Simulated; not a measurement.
`BN([SiH3])[SiH2]C` + `[CH3][GeH3]` → `C[SiH2][GeH2][CH3]` + `BN[SiH3]`  (formal exchange of groups at the Si–N bond)

Isolated molecules relaxed with PBE0-D4/def2-TZVP; ΔE leaves out vibrations. CCSD(T)/CBS adds triple-zeta CCSD(T) − MP2 to the extrapolated MP2 energy (def2 sets, frozen cores). Functionals use def2-TZVPP. For Ge outer-core shells are correlated without core-valence functions, which leaves a few kJ/mol of doubt a bond. Scalar relativity is left out up to krypton. One conformer a species, not always the lowest.

```csv
species,PBE energy (Eh)
`BN([SiH3])[SiH2]C`,-702.35553
`[CH3][GeH3]`,-2118.34021
`C[SiH2][GeH2][CH3]`,-2448.18145
`BN[SiH3]`,-372.50880
```

(1) Work out ΔE.

Largest T1 diagnostic among the species: 0.012.

Answers

(1) ΔE = (-2448.18145) + (-372.50880) − (-702.35553) − (-2118.34021) = 0.00549 Eh = +0.15 eV. CCSD(T)/CBS gives +0.36 eV.

From PBE to PBE0 (25 % exact exchange), in def2-TZVPP and without D4, ΔE moves by +0.06 eV. In def2-TZVPP, CCSD(T) changes the Hartree–Fock value by −0.08 eV (the triples alone add −0.00 eV) and MP2 changes it by −0.03 eV. The D4 term adds +0.07 eV with B3LYP and +0.04 eV with PBE0; it sums over pairs of atoms, weighted by their polarisabilities, and B3LYP, whose exchange is more repulsive, gets the larger term.

B3LYP here is the variant with VWN-RPA as its local correlation; programs differ in this.

Wall-clock times of runs on species here (8 to 15 atoms): PBE0-D4/def2-TZVPP single point (4 runs), 1 to 3 s each on 2 to 4 threads, plus one NVIDIA H100 GPU for 2 of the runs; PBE0-D4/def2-TZVP vibrational analysis (3 runs), 32 to 90 s each on 2 to 4 threads, plus one NVIDIA H100 GPU for one of the runs. They ran on AMD EPYC 7R13 or Arm Neoverse V2 (where recorded). Some hosts and some GPUs were shared, and the program was a development build.
